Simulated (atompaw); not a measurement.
**Cutoff test, Th (Z = 90), PAW (atompaw)**

atompaw 4.2.0.5 input, output lines left out:

```
Th 90
GGA-PBESOL scalarrelativistic loggrid 2001 logderivrange -5 5 251
7 7 6 5 0 0
7 1 0
6 2 2
5 3 0
0 0 0
c
c
c
c
c
v
v
c
c
c
c
v
v
c
c
c
v
c
v
3
3.00 2.75 2.85 1.55
n
n
y
4.7
n
y
3
n
modrrkj vanderbiltortho sinc
4 0 ultrasoft
2.65
3.00
2.80
3.00
3.00
3.00
1.30
3.00
```

The pseudo-atom Hamiltonian at the reference potential is diagonalised in spherical Bessel functions j_l(qr) that vanish at 20 bohr, with q² up to the cutoff. All-electron valence levels (Ry): 6s -3.3777, 7s -0.3269, 6p -1.7161, 7p -0.0903, 6d -0.2281, 5f -0.2821.

Task: How do the lowest levels (Ry) of each channel move with the cutoff, and are there ghosts?

Result:

| cutoff (Ry) | s #1 | s #2 | p #1 | p #2 | p #3 | d #1 | d #2 | f #1 | f #2 | Σ f·Δε (mRy) |
| --- | --- | --- | --- | --- | --- | --- | --- | --- | --- | --- |
| 8 | -3.3765 | -0.3268 | -1.7145 | -0.0898 | 0.0504 | -0.2275 | 0.0500 | 0.0941 | 0.1736 | 13.8 |
| 10 | -3.3769 | -0.3268 | -1.7153 | -0.0902 | 0.0503 | -0.2278 | 0.0500 | 0.0940 | 0.1716 | 7.2 |
| 12 | -3.3774 | -0.3269 | -1.7155 | -0.0902 | 0.0503 | -0.2279 | 0.0500 | 0.0939 | 0.1714 | 4.8 |
| 15 | -3.3776 | -0.3269 | -1.7160 | -0.0902 | 0.0503 | -0.2280 | 0.0500 | 0.0939 | 0.1713 | 1.0 |
| 18 | -3.3776 | -0.3269 | -1.7161 | -0.0902 | 0.0503 | -0.2280 | 0.0499 | 0.0939 | 0.1706 | 0.5 |
| 21 | -3.3777 | -0.3269 | -1.7161 | -0.0902 | 0.0503 | -0.2280 | 0.0499 | 0.0936 | 0.1666 | 0.4 |
| 25 | -3.3777 | -0.3269 | -1.7161 | -0.0902 | 0.0503 | -0.2281 | 0.0499 | 0.0909 | 0.1385 | 0.1 |
| 400 | -3.3777 | -0.3269 | -1.7161 | -0.0902 | 0.0503 | -0.2281 | 0.0499 | -0.2821 | 0.0968 | 0.0 |

Result: no extra level below or beside the all-electron valence levels (s, p, d, f tested); 10 mRy is reached at 10 Ry and 1 mRy at 18 Ry.

The cutoffs count occupied waves only; the empty 5f level needs 55 Ry at the loose tolerance.

Cost: the atompaw run behind this took 18 s (wall time) on one thread (processor not recorded).
